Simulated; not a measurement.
`[CH3][Al]([OH])[SiH2]F` + `O=CO` → `O=CO[SiH2]F` + `[CH3][AlH][OH]`  (cleavage of the Si–Al bond)

Program: an electronic-structure code. Geometries: PBE0-D4/def2-TZVP. ΔE: electronic, gas phase. CCSD(T)/CBS adds triple-zeta CCSD(T) − MP2 to the extrapolated MP2 energy (def2 sets, frozen cores). This one scheme is used for every species. DFT in def2-TZVPP. HSE06 is defined as in plane-wave codes. One conformer a species, not always the lowest.

```csv
level,ΔE (eV)
ωB97X-V,-1.01
revPBE,-0.71
HSE06,-0.84
CCSD/CBS(def2),-1.08
```

Problem. What does CCSD(T)/CBS give? (Best estimate.)

Solution. The program gave: -1.06 eV. The listed levels differ from it by 0.05, 0.35, 0.22, -0.02 eV.

Largest T1 diagnostic among the species: 0.016.

In def2-TZVPP, CCSD(T) changes the Hartree–Fock value by +0.18 eV (the triples alone add +0.02 eV) and MP2 changes it by +0.10 eV. From BLYP to BHLYP (50 % exact exchange), in def2-TZVPP and without D4, ΔE moves by −0.20 eV.

CCSD(T)/CBS has its own doubt, a few kJ/mol and more with outer-core shells, so smaller differences from it don't rank the levels.

Wall times of runs on species here (5 to 11 atoms): PBE0-D4/def2-TZVPP single point (4 runs), 1.6 to 3.4 s each; PBE0-D4/def2-TZVP vibrational analysis (4 runs), 51 s to 1.7 min each. They ran on 2 to 4 threads of various AMD EPYC and Arm Neoverse processors (where recorded). Some hosts were shared with other jobs. The program was a development build.
